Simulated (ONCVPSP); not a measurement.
PBE ONCV dataset for thorium (Th), fully relativistic all-electron reference.

thorium (Th), optimised norm-conserving Vanderbilt (ONCV), made with ONCVPSP 4.0.1 (PBE, fully relativistic). Core [Xe] 4f14 5d10, reference 6s2 6p6 6d2 (charge +2). Waves: 6s: rc 2.00 bohr, ncon 3, nbas 7, qcut 4.6 1/bohr, 2 projectors, debl 2.6 Ha; 6p: rc 2.00 bohr, ncon 4, nbas 7, qcut 3.6 1/bohr, 2 projectors, debl 2.1 Ha; 6d: rc 3.45 bohr, ncon 5, nbas 9, qcut 5.3 1/bohr, 2 projectors, debl 2.7 Ha; f scattering state at 0.12 Ha: rc 3.20 bohr, ncon 4, nbas 8, qcut 3.8 1/bohr, 2 projectors, debl 3.5 Ha. Local part: polynomial inside 1.85 bohr (lpopt 3, dvloc0 0 Ha). Core correction: none.

Open shells are filled in proportion to 2j + 1.

In the f channel the program set the typed energies aside and used -0.594, 2.906 Ha (j = l + 1/2; the other j can differ).

All-electron outer shells of the reference configuration (PBE, scalar-relativistic, ld1.x):

| shell | level (eV) | outermost node (bohr) | outermost maximum (bohr) |
| --- | --- | --- | --- |
| 6p | -36.16 | 0.92 | 1.67 |
| 6d | -14.90 | 1.12 | 2.31 |

Question: Estimate the cutoffs (Ha) at which the residual kinetic energy of the hardest occupied pseudo-wave falls to 1 and 0.1 mHa per electron.

Answer: 31 Ha and 38 Ha.

Question: What does a ghost test show?

Answer: No bound ghost flagged; GHOST(+) flagged for s at 91.9 eV.

Question: Which valence shell sets the plane-wave cutoff?

Answer: 6p: 31 Ha for 1 mHa per electron, against 9 Ha for 6s.

Question: Tests: 6s2 6p6 6d2 7s2; 6s2 6p6 6d2 7s1; 6s2 6p6 6d1; 6s2 6p6 6d1 7s2. Which has the largest error in its energy relative to the reference configuration, and how large is it?

Answer: 6s2 6p6 6d1 7s2, with -13 meV (all-electron minus pseudo) on -12.88 eV.

Cost: the ONCVPSP run behind this took 7.9 s of wall time on one thread (processor not recorded).
